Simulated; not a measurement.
Values are calculated unless marked as measured or tabulated.
All-electron atom: U in [Rn] 5f4 7s2 (not the ground configuration). Code: a radial shooting solver on a logarithmic mesh with Libxc functionals. Model: Dirac Kohn-Sham, B86b exchange with PBE correlation, spin-unpolarised, spherical densities, finite nucleus; open shells fill j = l - 1/2 first; Fermi nuclear charge, rms radius 5.8571 fm.

Normalised radial functions P(r) = r R(r) (large component), r in bohr:

r           6s1/2    6p3/2    5f7/2
0.000883   0.0602   0.0009   0.0000
0.001226   0.0738   0.0017   0.0000
0.001688   0.0886   0.0030   0.0000
0.002325   0.1039   0.0053   0.0000
0.003201   0.1179   0.0093   0.0000
0.004409   0.1270   0.0160   0.0000
0.00612    0.1257   0.0273   0.0000
0.008428   0.1068   0.0446   0.0000
0.01161    0.0628   0.0696   0.0002
0.01598   -0.0095   0.1018   0.0005
0.02219   -0.1029   0.1358   0.0016
0.03056   -0.1783   0.1528   0.0047
0.04208   -0.1794   0.1260   0.0132
0.05795   -0.0557   0.0306   0.0342
0.0798     0.1556  -0.1152   0.0797
0.1108     0.2697  -0.2099   0.1651
0.1526     0.0752  -0.1076   0.2806
0.2101    -0.2908   0.1632   0.3755
0.2893    -0.3129   0.2915   0.3481
0.4016     0.2104   0.0014   0.1086
0.5531     0.5491  -0.3967  -0.2834
0.7617     0.0682  -0.3145  -0.6471
1.049     -0.7370   0.2796  -0.8016
1.445     -0.9798   0.7832  -0.7325
2.005     -0.6141   0.7833  -0.5415
2.762     -0.2137   0.4575  -0.3495
3.803     -0.0396   0.1671  -0.2097
5.237     -0.0034   0.0359  -0.1201
7.27      -0.0001   0.0036  -0.0621
10.01     0.0000   0.0001  -0.0293
13.79     0.0000   0.0000  -0.0119

6s1/2: eigenvalue -44.786 eV, 5 radial nodes at r = 0.0154, 0.0634, 0.163, 0.359, 0.782 bohr, <r> = 1.49 bohr, 90 % of the charge inside 2.12 bohr. 6p3/2: eigenvalue -19.095 eV, 4 radial nodes at r = 0.0623, 0.175, 0.402, 0.917 bohr, <r> = 1.93 bohr, 90 % of the charge inside 2.81 bohr. 5f7/2 (empty): eigenvalue -0.187 eV, 1 radial node at r = 0.442 bohr, <r> = 1.80 bohr, 90 % of the charge inside 3.15 bohr.

The run behind this took 0.28 s of wall time on one thread (processor not recorded).
